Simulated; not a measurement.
Tm III, 67 electrons, occupied as [Kr] 4d10 4f13 5s1 5p6 5f1 (not the ground configuration).

Method: non-relativistic Kohn-Sham, PBE, spin-polarised, spherical densities, point nucleus; open shells are filled with parallel spins first (spin-orbit coupling, left out, can overturn this in heavy ions); relativity is left out, which matters for an element this heavy; computed with a radial shooting solver on a logarithmic mesh with Libxc functionals.

Energy parts (eV):
total: -352147.40
kinetic: 352050.01
electron-nucleus: -836597.95
Hartree: 139802.02
exchange-correlation: -7401.48

Orbitals (lengths in bohr, moments of r in powers of bohr):
| orbital | occ. | eigenvalue (eV) | <r^2> | <r^4> | <1/r> |
|---|---|---|---|---|---|
| 1s up | 1 | -55103.43 | 0.0006450 | 1.049e-06 | 68.46 |
| 1s down | 1 | -55103.34 | 0.0006450 | 1.049e-06 | 68.46 |
| 2s up | 1 | -8929.620 | 0.01017 | 0.0001739 | 15.99 |
| 2s down | 1 | -8929.540 | 0.01017 | 0.0001739 | 15.99 |
| 2p up | 3 | -8530.567 | 0.007540 | 0.0001101 | 16.02 |
| 2p down | 3 | -8530.492 | 0.007540 | 0.0001101 | 16.02 |
| 3s up | 1 | -2008.540 | 0.06471 | 0.006253 | 6.094 |
| 3s down | 1 | -2007.933 | 0.06469 | 0.006249 | 6.095 |
| 3p up | 3 | -1827.084 | 0.06018 | 0.005646 | 6.040 |
| 3p down | 3 | -1826.525 | 0.06016 | 0.005642 | 6.041 |
| 3d up | 5 | -1489.002 | 0.04737 | 0.003944 | 5.952 |
| 3d down | 5 | -1488.588 | 0.04735 | 0.003941 | 5.953 |
| 4s up | 1 | -402.8553 | 0.3246 | 0.1533 | 2.603 |
| 4s down | 1 | -401.8305 | 0.3245 | 0.1532 | 2.603 |
| 4p up | 3 | -329.5665 | 0.3404 | 0.1735 | 2.508 |
| 4p down | 3 | -328.5349 | 0.3403 | 0.1733 | 2.508 |
| 4d up | 5 | -197.5171 | 0.3829 | 0.2394 | 2.299 |
| 4d down | 5 | -196.4562 | 0.3825 | 0.2388 | 2.299 |
| 4f up | 7 | -31.9160 | 0.7226 | 1.420 | 1.761 |
| 4f down | 6 | -30.7392 | 0.7246 | 1.445 | 1.762 |
| 5s up | 1 | -68.5562 | 1.941 | 5.553 | 0.9930 |
| 5s down | 0 | -67.1968 | 1.956 | 5.654 | 0.9896 |
| 5p up | 3 | -48.7859 | 2.433 | 9.036 | 0.8817 |
| 5p down | 3 | -47.5522 | 2.465 | 9.308 | 0.8763 |
| 5f up | 1 | -6.4886 | 35.19 | 1839 | 0.2096 |

The highest occupied level is 5f up at -6.489 eV. The configuration is held as typed, so some empty levels lie below it. Spin moment in Bohr magnetons: 3.

The run behind this took 0.24 s on one thread (processor not recorded).
